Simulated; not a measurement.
Consider the formal exchange of groups at a Ge–S bond: `[SiH3][GeH2][SH]` + `OC(=S)O[SiH3]` → `[SiH3][O][GeH2][SiH3]` + `OC(=S)S`.

Gas-phase electronic energies from the program, PBE0-D4/def2-TZVP geometries. CBS: MP2 limit from def2 TZ/QZ plus the TZ coupled-cluster correction, frozen cores. Functionals use def2-TZVPP. For Ge outer-core shells are correlated without core-valence functions, which leaves a few kJ/mol of doubt a bond. Scalar relativity is left out up to krypton. One conformer a species, not always the lowest.

`[SiH3][GeH2][SH]`:

Cartesian coordinates in Å:
```
Si 0.254 -1.544 0.308
Ge 0.220 0.721 -0.419
S -1.485 1.686 0.650
H 0.442 -1.593 1.781
H 1.379 -2.253 -0.356
H -1.027 -2.204 -0.052
H -0.003 0.834 -1.939
H 1.526 1.459 -0.066
H -1.306 2.895 0.093
```

`OC(=S)O[SiH3]`:

Z-matrix (Å, degrees):
```
Si
O 1 1.701
H 1 1.480 2 101.0
H 1 1.477 2 110.3 3 -117.3
H 1 1.477 2 110.3 3 117.3
C 2 1.308 1 120.0 3 -180.0
S 6 1.644 2 125.0 1 0.0
O 6 1.322 2 110.2 1 -180.0
H 8 0.966 6 106.9 2 180.0
```

`[SiH3][O][GeH2][SiH3]`:

```xyz
12

Si    0.448    1.077    2.202
O     0.150    0.663    0.650
Ge   -0.063   -0.904   -0.180
Si   -0.473   -0.360   -2.461
H     1.737    0.496    2.673
H     0.520    2.557    2.280
H    -0.632    0.588    3.104
H     1.227   -1.724    0.037
H    -1.238   -1.635    0.502
H    -1.698    0.473   -2.562
H     0.688    0.385   -3.012
H    -0.665   -1.616   -3.234
```

`OC(=S)S`:

Cartesian coordinates in Å:
```
O -0.887 -0.525 0.262
C 0.006 0.366 -0.167
S -0.368 1.810 -0.817
S 1.647 -0.161 0.033
H -1.760 -0.134 0.105
H 1.362 -1.355 0.585
```

```csv
species,PBE-D4 energy (Eh)
`[SiH3][GeH2][SH]`,-2767.69212
`OC(=S)O[SiH3]`,-878.26831
`[SiH3][O][GeH2][SiH3]`,-2735.41472
`OC(=S)S`,-910.53284
```

(1) Work out ΔE.

Largest T1 diagnostic among the species: 0.017.

Results:

(1) ΔE = (-2735.41472) + (-910.53284) − (-2767.69212) − (-878.26831) = 0.01287 Eh = +0.35 eV. CCSD(T)/CBS gives +0.28 eV.

In def2-TZVPP, CCSD(T) changes the Hartree–Fock value by −0.06 eV (the triples alone add −0.01 eV) and MP2 changes it by −0.10 eV. From PBE to PBE0 (25 % exact exchange), in def2-TZVPP and without D4, ΔE moves by +0.06 eV.

Wall times of runs on species here (6 to 12 atoms): PBE-D4/def2-TZVPP single point (4 runs), 2.6 to 3.6 s each on 2 to 4 threads; PBE0-D4/def2-TZVPP single point (4 runs), 3.2 to 4.4 s each on 2 to 4 threads; PBE0-D4/def2-TZVP relaxation (4 runs), 24 to 32 s each on 2 to 4 threads; CCSD(T)/def2-TZVPP single point (4 runs), 47 s to 3.5 min each on 2 to 4 threads; PBE0-D4/def2-TZVP vibrational analysis (2 runs), 81 s to 2.8 min each on 2 threads. They ran on various Arm Neoverse and Intel Xeon processors. The hosts were shared, and the program was a development build.
